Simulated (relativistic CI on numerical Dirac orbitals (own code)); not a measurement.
Crystal-field levels of Sg4+, 6d2

Calculated by Dirac-Coulomb-Breit CI, separate exchange-only KLI orbitals for each configuration, a model potential for QED, valence Slater integrals scaled by 0.8, one configuration in a parametric crystal field (own radial code).

Field parameters in Wybourne normalisation: D4h B²₀ = −7Ds, B⁴₀ = 21(Dq − Dt), B⁴₄ = 21√(5/14) Dq; Oh B⁴₀ = 21Dq, B⁴₄ = √(5/14) B⁴₀; Td as Oh with Dq negative (B⁴₀ = 21Dq, B⁴₄ = √(5/14) B⁴₀). The field is a parameter set, without covalency.

S and J are read from ⟨S²⟩ = S(S + 1) and ⟨J²⟩ = J(J + 1) of each level; they are not fictitious spins.

Oh, 10Dq = 41800 cm⁻¹, the lowest 10 levels:

| E (cm⁻¹) | Degeneracy | Irrep | S | J |
| --- | --- | --- | --- | --- |
| 0.0 | 2 | E | 0.93 | 2.53 |
| 461 | 3 | T2 | 0.93 | 2.58 |
| 8111 | 3 | T1 | 1.00 | 3.22 |
| 8244 | 1 | A1 | 0.89 | 3.20 |
| 14346 | 3 | T2 | 0.22 | 3.25 |
| 14882 | 2 | E | 0.21 | 3.11 |
| 27978 | 1 | A1 | 0.32 | 2.98 |
| 43713 | 1 | A2 | 1.00 | 3.00 |
| 44877 | 3 | T2 | 0.98 | 2.90 |
| 46570 | 3 | T1 | 0.96 | 3.25 |

D4h, 10Dq = 25300, Ds = -10, Dt = 730 cm⁻¹, the lowest 10 levels:

```tsv
E (cm⁻¹)	Degeneracy	Irrep	S	J
0.0	1	B1	0.95	2.30
927	1	B2	0.93	2.46
1077	1	A1	0.88	2.43
1572	2	E	0.90	2.44
9075	1	A2	0.99	3.21
10795	1	A1	0.87	2.90
10978	2	E	0.97	3.14
14646	2	E	0.47	3.26
14657	1	A1	0.37	3.01
17024	1	B2	0.43	3.13
```

Td, 10Dq = -7950 cm⁻¹, the lowest 10 levels:

```tsv
E (cm⁻¹)	Degeneracy	Irrep	S	J
0.0	3	T2	0.94	2.23
2922	2	E	0.80	2.14
12656	1	A2	1.00	3.00
13318	3	T2	0.98	3.13
13546	1	A1	0.80	1.64
13997	3	T1	0.99	3.04
18818	2	E	0.53	2.66
20247	3	T2	0.91	3.15
20496	3	T2	0.63	2.88
20539	3	T1	0.85	2.99
```

The free-ion ground term has S = 1. Every field shown keeps that spin.

Levels of this model without a field, named by their leading LS term (the scale mimics covalency, so terms lie below those of the real free ion): 3F_2 0, 3F_3 11008, 3P_0 12461, 3P_2 17841, 3F_4 17892, 3P_1 19740, 1G_4 28959, 3P_2 31751 cm⁻¹.
